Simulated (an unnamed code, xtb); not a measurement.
Two isomers of C4H5ClO2

Structure a is `COC(=O)/C=C\Cl`, a singlet and structure b is `O=C(O)/C=C/CCl`, a singlet. Both are isolated molecules in the gas phase, relaxed with r2SCAN-D4/def2-SVP, each in the lowest conformer that the search found.

Problem. Estimate E(b) − E(a) at the level CCSD(T)/def2-SVP + ΔMP2/def2-TZVPP.

Solution. Calculated at CCSD(T)/def2-SVP + ΔMP2/def2-TZVPP: E(b) − E(a) = −13.4 kcal/mol, so structure b lies lower.

Level by level:

```
                             level            geometry  E(b) − E(a) (kcal/mol)  departure from the last row (kcal/mol)  job, with rough time for the two
                          GFN2-xTB            GFN2-xTB                      −2.3                                   +11.1                      optimisation
                         HF/STO-3G            GFN2-xTB                      −4.1                                    +9.2              single point, 0.68 s
      r2SCAN-D4/def2-SVP//GFN2-xTB            GFN2-xTB                     −11.0                                    +2.3                 single point, 4 s
                r2SCAN-D4/def2-SVP  r2SCAN-D4/def2-SVP                     −11.1                                    +2.3                optimisation, 50 s
                       HF/def2-SVP  r2SCAN-D4/def2-SVP                     −14.6                                    −1.3           part of the CCSD(T) run
                      MP2/def2-SVP  r2SCAN-D4/def2-SVP                     −13.1                                    +0.2           part of the CCSD(T) run
                  CCSD(T)/def2-SVP  r2SCAN-D4/def2-SVP                     −12.6                                    +0.8                      single point
CCSD(T)/def2-SVP + ΔMP2/def2-TZVPP  r2SCAN-D4/def2-SVP                     −13.4                                                        single point, 88 s
```

As drawn, b has 1 C–C, 1 O–H in place of 1 C–O, 1 C–H.

None of the levels shown reverses the order. The largest departure from CCSD(T)/def2-SVP + ΔMP2/def2-TZVPP is that of GFN2-xTB, 11.1 kcal/mol. The last row adds to CCSD(T) the change of the MP2 difference between the two basis sets, here −0.8 kcal/mol.

With thermal terms from frequencies at re-optimised GFN2-xTB minima (ideal gas, soft modes damped towards free rotors, one conformer each, 298.15 K, 1 atm): on the last row, ΔE + ΔZPE = −13.0, ΔH = −13.2, ΔG = −12.9 kcal/mol.

The correlated steps freeze 11 core orbitals. Run with the unnamed code, xtb 6.7.1; the last row on 2 threads of Intel(R) Xeon(R) Processor @ 2.70GHz on a shared host.
